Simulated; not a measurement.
Ru, configuration [Ar] 3d10 4s2 4p5.75 4d7 5s1 6s0.25 (fractional occupations, a model configuration). All-electron calculation, scalar-relativistic Kohn-Sham, PW91, spin-polarised, spherical densities, point nucleus; open shells are filled with parallel spins first (spin-orbit coupling, left out, can overturn this in heavy ions). Program: a radial shooting solver on a logarithmic mesh with Libxc functionals.

Normalised radial functions P(r) = r R(r), r in bohr:

```
   r/bohr * 4p down, o 4d down (the largest magnitude, 1.08, reaches the edge; | marks zero, & curves that meet)
 0.003076                             &
 0.003609                             &
  0.00427                             &
 0.005051                             &
 0.005927                             &
 0.007011                             &
 0.008294                             o*
 0.009733                             o*
  0.01151                             o*
  0.01362                             o*
  0.01598                             o *
  0.01891                             o *
  0.02219                             o  *
  0.02625                             o   *
  0.03105                             o    *
  0.03644                             o     *
   0.0431                             |o     *
  0.05099                             |o      *
  0.05983                             |o       *
  0.07078                             | o      *
  0.08372                             |  o     *
  0.09825                             |   o   *
   0.1162                             |    o*
   0.1364                             |  *   o
   0.1613                           * |       o
   0.1909                      *      |        o
    0.224                  *          |         o
   0.2649               *             |         o
   0.3134               *             |        o
   0.3678                 *           |     o
   0.4351                       *     |  o
   0.5106                           o | *
    0.604                      o      |           *
   0.7145                 o           |                   *
   0.8384             o               |                        *
   0.9918          o                  |                          *
    1.173        o                    |                        *
    1.377         o                   |                    *
    1.629           o                 |              *
    1.927              o              |        *
    2.261                o            |    *
    2.675                   o         |  *
    3.139                      o      |*
    3.713                        o    *
    4.392                          o  *
    5.154                           o *
    6.097                            o*
    7.212                             &
    8.464                             &
    10.01                             &
    11.84                             &
     13.9                             &
    16.44                             &
    19.29                             &
    22.82                             &
       27                             &
    31.68                             &
    37.48                             &
```

4p down: eigenvalue -47.181 eV, 2 radial nodes at r = 0.151, 0.488 bohr, <r> = 1.12 bohr, 90 % of the charge inside 1.67 bohr. 4d down: eigenvalue -5.611 eV, 1 radial node at r = 0.483 bohr, <r> = 1.67 bohr, 90 % of the charge inside 2.75 bohr.

The run behind this took 0.42 s (wall time) on one thread (processor not recorded).
